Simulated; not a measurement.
A set of 12 reactions (ligand exchange), with CCSD(T)/CBS values in kJ/mol:

| reaction | ΔE |
| --- | --- |
| `CC[SiH2][TeH]` + PH₃ → `P[TeH]` + `CC[SiH3]` | 36.1 |
| `OC1([SiH2]F)BC1` + `[AlH2][SH]` → `F[SiH2][S][AlH2]` + `OC1BC1` | -59.2 |
| `N=C=C[O][AlH2]` + `C1N[SiH2]1` → `[AlH2][N]1C[SiH2]1` + `N=C=CO` | 26.6 |
| `C[SiH](N)BF` + `C=N` → `C=NBF` + `C[SiH2]N` | -120.8 |
| `B[SiH2]CN` + `OCS` → `BSCO` + `NC[SiH3]` | -138.6 |
| `NB(F)/C=C/[SiH3]` + NH₃ → `NB(N)F` + `C=C[SiH3]` | -68.4 |
| `C#CBF` + `[OH][InH2]` → `FB[O][InH2]` + `C#C` | -127.3 |
| `OBCS[SiH3]` + CH₃SH → `CSBO` + `CS[SiH3]` | -66.9 |
| `N[SiH2]S[SiH](N)Cl` + `[OH][GeH3]` → `N[SiH2][O][GeH3]` + `N[SiH](S)Cl` | -45.7 |
| `CC(F)[TeH]` + `N[AsH2]` → `N[AsH][TeH]` + `CCF` | -110.0 |
| `O[SiH2]O[SiH2][SiH3]` + H₂Te → `O[SiH2][TeH]` + `O[SiH2][SiH3]` | 66.6 |
| `CC#C[O][GeH3]` + `CNBF` → `C[N]([GeH3])BF` + `CC#CO` | 33.4 |

Program: an electronic-structure code. Geometries: PBE0-D4/def2-TZVP. ΔE: electronic, gas phase. CBS: MP2 limit from def2 TZ/QZ plus the TZ coupled-cluster correction, frozen cores. This one scheme is used for every species. Functionals use def2-TZVPP. B3LYP here is the variant with VWN-RPA as its local correlation; programs differ in this. def2 core potentials past Kr. For As, Ge, In, Te outer-core shells are correlated without core-valence functions, which leaves a few kJ/mol of doubt a bond. Scalar relativity is left out up to krypton. One conformer a species, not always the lowest.

(1) Give the mean, mean absolute and largest difference (level minus CCSD(T)/CBS, kJ/mol) for: PBE-D4, r2SCAN-D4, PBE0-D4, B3LYP-D4, ωB97X-V, ωB97M-V, PBE, PBE0, B3LYP, HF/def2-TZVPP, MP2/def2-TZVPP, CCSD/def2-TZVPP, HF/def2-QZVPP, MP2/CBS(def2). (Estimate.)

The largest T1 diagnostic in the set is 0.017, for `[OH][InH2]` (customary mark 0.02).

CCSD(T)/CBS is a level of theory with its own doubt, and the functionals carry their triple-zeta basis error, so these figures describe this set and don't rank the functionals.

## Answers

(1) The calculation gave: 
| level | mean | mean absolute | largest |
| --- | --- | --- | --- |
| PBE-D4 | -0.1 | 7.5 | 17.3 |
| r2SCAN-D4 | -1.6 | 4.6 | -12.5 |
| PBE0-D4 | -0.8 | 4.9 | 12.9 |
| B3LYP-D4 | -0.4 | 4.8 | -11.8 |
| ωB97X-V | 1.1 | 1.9 | 5.0 |
| ωB97M-V | -0.3 | 2.3 | -7.6 |
| PBE | -1.4 | 7.4 | -19.3 |
| PBE0 | -2.0 | 5.5 | -12.8 |
| B3LYP | -2.2 | 7.0 | -14.7 |
| HF/def2-TZVPP | -1.9 | 11.4 | -28.5 |
| MP2/def2-TZVPP | -1.2 | 2.7 | -9.0 |
| CCSD/def2-TZVPP | 1.1 | 3.2 | 10.4 |
| HF/def2-QZVPP | -1.9 | 12.1 | -31.1 |
| MP2/CBS(def2) | -2.3 | 3.9 | -8.4 |

Wall times of runs on species here (3 to 13 atoms): PBE-D4/def2-TZVPP single point (48 runs), 0.3 to 4.6 s each on 2 to 4 threads, plus one NVIDIA H100 GPU for one of the runs; wB97X-V/def2-TZVPP single point (48 runs), 0.75 to 15 s each on 2 to 4 threads, plus one NVIDIA H100 GPU for one of the runs; CCSD(T)/def2-QZVPP single point (10 runs), 3 to 59 s each on 2 to 4 threads, plus one NVIDIA H100 GPU for 2 of the runs; PBE0-D4/def2-TZVP vibrational analysis (41 runs), 1.5 s to 5.4 min each on 2 to 4 threads. They ran on various AMD EPYC, Arm Neoverse and Intel Xeon processors (where recorded). Some hosts and some GPUs were shared with other jobs. The program was a development build.
